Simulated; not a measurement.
Be, 4 electrons, occupied as 1s1.75 2s2 2p0.25 (fractional occupations, a model configuration). Calculated with a radial shooting solver on a logarithmic mesh with Libxc functionals: scalar-relativistic Kohn-Sham, PBEsol, spin-polarised, spherical densities, finite nucleus; open shells are filled with parallel spins first; Fermi nuclear charge, rms radius 2.519 fm.

Normalised radial functions P(r) = r R(r), r in bohr:

| r | 1s down | 2s up | 2s down |
|---|---|---|---|
| 0.02145 | 0.2919 | 0.0624 | 0.0617 |
| 0.02662 | 0.3548 | 0.0759 | 0.0750 |
| 0.03304 | 0.4292 | 0.0917 | 0.0906 |
| 0.04101 | 0.5160 | 0.1101 | 0.1088 |
| 0.05089 | 0.6156 | 0.1312 | 0.1297 |
| 0.06316 | 0.7276 | 0.1548 | 0.1530 |
| 0.07839 | 0.8500 | 0.1802 | 0.1781 |
| 0.09652 | 0.9742 | 0.2054 | 0.2031 |
| 0.1198 | 1.1034 | 0.2307 | 0.2282 |
| 0.1487 | 1.2234 | 0.2521 | 0.2496 |
| 0.1845 | 1.3217 | 0.2659 | 0.2635 |
| 0.229 | 1.3832 | 0.2671 | 0.2652 |
| 0.2842 | 1.3928 | 0.2498 | 0.2487 |
| 0.3527 | 1.3380 | 0.2081 | 0.2084 |
| 0.4378 | 1.2140 | 0.1369 | 0.1393 |
| 0.5433 | 1.0275 | 0.0343 | 0.0391 |
| 0.669 | 0.8079 | -0.0916 | -0.0843 |
| 0.8302 | 0.5693 | -0.2414 | -0.2320 |
| 1.03 | 0.3544 | -0.3953 | -0.3849 |
| 1.279 | 0.1910 | -0.5332 | -0.5235 |
| 1.587 | 0.0860 | -0.6280 | -0.6207 |
| 1.97 | 0.0310 | -0.6575 | -0.6536 |
| 2.445 | 0.0085 | -0.6123 | -0.6124 |
| 3.034 | 0.0016 | -0.5028 | -0.5063 |
| 3.766 | 0.0002 | -0.3582 | -0.3641 |
| 4.636 | 0.0000 | -0.2223 | -0.2291 |
| 5.754 | 0.0000 | -0.1141 | -0.1197 |
| 7.142 | 0.0000 | -0.0477 | -0.0508 |
| 8.864 | 0.0000 | -0.0154 | -0.0168 |
| 11 | 0.0000 | -0.0037 | -0.0041 |

1s down: eigenvalue -112.10 eV, 0 radial nodes, <r> = 0.415 bohr, 90 % of the charge inside 0.747 bohr. 2s up: eigenvalue -6.459 eV, 1 radial node at r = 0.577 bohr, <r> = 2.45 bohr, 90 % of the charge inside 3.88 bohr. 2s down: eigenvalue -6.102 eV, 1 radial node at r = 0.583 bohr, <r> = 2.48 bohr, 90 % of the charge inside 3.93 bohr.

Timing: the calculation behind this took 0.1 s of wall time on one thread (processor not recorded).
